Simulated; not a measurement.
Values are calculated unless marked as measured or tabulated.
Og, configuration [Rn] 5f14 6d10 7s2 7p6 (a chosen configuration; the ground configuration is not known).

Level of theory: Dirac Kohn-Sham, HCTH/407, spin-unpolarised, spherical densities, point nucleus (a radial shooting solver on a logarithmic mesh with Libxc functionals).

Energy parts (hartree):
part                        energy
total                  -55219.9029
kinetic                 88807.2587
electron-nucleus      -162363.3674
Hartree                 19151.4010
exchange-correlation     -815.1952

Orbitals (lengths in bohr, moments of r in powers of bohr; r(max) is where P^2 peaks; r(90%) holds 90 % of the orbital's charge):
orbital,occ.,eigenvalue (hartree),r(90%),<r>,r(max),small-component weight
1s1/2,2,-8261.233,0.0168,0.008653,0.004353,2.43e-01
2s1/2,2,-1729.334,0.0583,0.03559,0.03058,6.08e-02
2p1/2,2,-1674.767,0.0487,0.02723,0.01908,6.09e-02
2p3/2,4,-1125.235,0.0685,0.04196,0.03247,4.34e-02
3s1/2,2,-469.1714,0.143,0.09574,0.08948,2.13e-02
3p1/2,2,-445.8108,0.136,0.08836,0.08116,2.13e-02
3p3/2,4,-311.3527,0.172,0.1147,0.1069,1.60e-02
3d3/2,4,-280.8428,0.152,0.09739,0.08034,1.60e-02
3d5/2,6,-259.9023,0.161,0.1042,0.08633,1.50e-02
4s1/2,2,-138.1828,0.296,0.2060,0.1991,8.42e-03
4p1/2,2,-127.2485,0.294,0.2018,0.1939,8.29e-03
4p3/2,4,-88.19308,0.359,0.2492,0.2405,6.28e-03
4d3/2,4,-73.15419,0.354,0.2399,0.2264,6.04e-03
4d5/2,6,-67.34811,0.370,0.2517,0.2377,5.67e-03
4f5/2,6,-47.68047,0.350,0.2304,0.1926,5.31e-03
4f7/2,8,-45.94052,0.357,0.2359,0.1974,5.15e-03
5s1/2,2,-38.29425,0.569,0.4041,0.3944,3.30e-03
5p1/2,2,-33.40744,0.581,0.4098,0.3976,3.17e-03
5p3/2,4,-21.75272,0.706,0.4996,0.4830,2.34e-03
5d3/2,4,-15.23106,0.749,0.5216,0.4946,2.09e-03
5d5/2,6,-13.67805,0.784,0.5463,0.5170,1.94e-03
5f5/2,6,-5.83647,0.899,0.6049,0.5410,1.52e-03
5f7/2,8,-5.47452,0.920,0.6189,0.5524,1.46e-03
6s1/2,2,-8.24257,1.12,0.7976,0.7631,1.09e-03
6p1/2,2,-6.37201,1.19,0.8413,0.7952,9.76e-04
6p3/2,4,-3.57447,1.49,1.054,0.9820,6.44e-04
6d3/2,4,-1.46059,1.82,1.258,1.116,4.50e-04
6d5/2,6,-1.20241,1.95,1.339,1.177,3.98e-04
7s1/2,2,-1.03588,2.54,1.780,1.606,2.34e-04
7p1/2,2,-0.55238,3.01,2.069,1.797,1.70e-04
7p3/2,4,-0.20395,4.48,2.979,2.444,7.75e-05

The highest occupied level is 7p3/2 at -5.550 eV. Summed over all electrons, <r^2> = 98.41 bohr^2, which gives a Langevin (diamagnetic) susceptibility term of -77.9 x 10^-6 cm^3/mol.

Run on one thread of a shared host, so times are rough (Intel(R) Xeon(R) Platinum 8259CL CPU @ 2.50GHz): 0.62 s of CPU time, 0.62 s wall, 16 iterations on 2728 mesh points.
